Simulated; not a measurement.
Charge is removed step by step from the 3p (averaged over the sub-levels emptied) level of the samarium ion Sm+, starting from [Xe] 4f6 6s1. Calculated with a radial shooting solver on a logarithmic mesh with Libxc functionals: Dirac Kohn-Sham, PBEsol, spin-unpolarised, spherical densities, finite nucleus; open shells are shared between the two j in proportion to 2j + 1; Fermi nuclear charge, rms radius 5.0819 fm. At the starting occupation the eigenvalue is -1422.0 eV. Estimate the energy to remove one whole electron from this level, the eigenvalue at the end, and how far E(n) bends from a straight line.

Answer. Delta-SCF 1445.1 eV; final eigenvalue -1469.0 eV; the deviation from the straight line is -5.881 eV at 0.5 electron removed, the largest on the grid computed. Slater's transition state (half an electron removed) gives 1444.9 eV. Integrating minus the eigenvalue over the occupation (Janak's theorem) gives 1445.1 eV. The mean slope of the eigenvalue, de/dn, is 47.0 eV per electron.

Run times: 11 timed runs behind this took 0.13 to 0.14 s of wall time each (median 0.13 s), on one thread (processor not recorded).
